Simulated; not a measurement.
C₂H₅BClFO (`CCOB(F)Cl`), 11 atoms. Charge 0, multiplicity 1. All runs use 4 threads of a server CPU on a shared host. Correlated methods freeze the cores.

How many basis functions does each run have, and how long does it take? RKS PBE0-D4/def2-TZVP relaxation (9 steps); RKS BHLYP-D4/def2-TZVPP energy; RHF-MP2/def2-QZVPP energy; RKS ωB97M-V/def2-SVP energy; RHF-CCSD(T)/def2-TZVPP energy; RKS ωB97M-V/def2-QZVPP energy; RKS PBE0-D4/def2-SVP energy; RKS PBE0-D4/def2-TZVP frequencies; RKS revPBE-D4/def2-TZVPP energy; RHF-CCSD(T)/def2-SVP energy; RKS CAM-B3LYP-D4/def2-TZVPP energy; RKS PBE0-D4/def2-QZVPP energy. (Best estimate.)

The calculation gave: Other jobs shared the machine, so times are rough.

| level | job | functions | wall time | peak host memory (GiB) |
| --- | --- | --- | --- | --- |
| RKS PBE0-D4/def2-SVP | energy | 113 | 1.9 s | 0.27 |
| RKS revPBE-D4/def2-TZVPP | energy | 267 | 3.5 s | 0.37 |
| RKS BHLYP-D4/def2-TZVPP | energy | 267 | 6 s | 0.75 |
| RKS CAM-B3LYP-D4/def2-TZVPP | energy | 267 | 6.5 s | 0.8 |
| RKS ωB97M-V/def2-SVP | energy | 113 | 7 s | 0.37 |
| RHF-CCSD(T)/def2-SVP | energy | 113 | 14 s | 0.63 |
| RKS PBE0-D4/def2-QZVPP | energy | 505 | 15 s | 1.9 |
| RKS ωB97M-V/def2-QZVPP | energy | 505 | 33 s | 2.3 |
| RHF-MP2/def2-QZVPP | energy | 505 | 43 s | 3.5 |
| RKS PBE0-D4/def2-TZVP | relaxation (9 steps) | 222 | 63 s | 0.63 |
| RKS PBE0-D4/def2-TZVP | frequencies | 222 | 5 min | 0.63 |
| RHF-CCSD(T)/def2-TZVPP | energy | 267 | 7.6 min | 7.2 |

Hardware used for the timed runs behind this: 4 threads of AMD EPYC 7B13. The machines were shared with other jobs. The program was a development build.
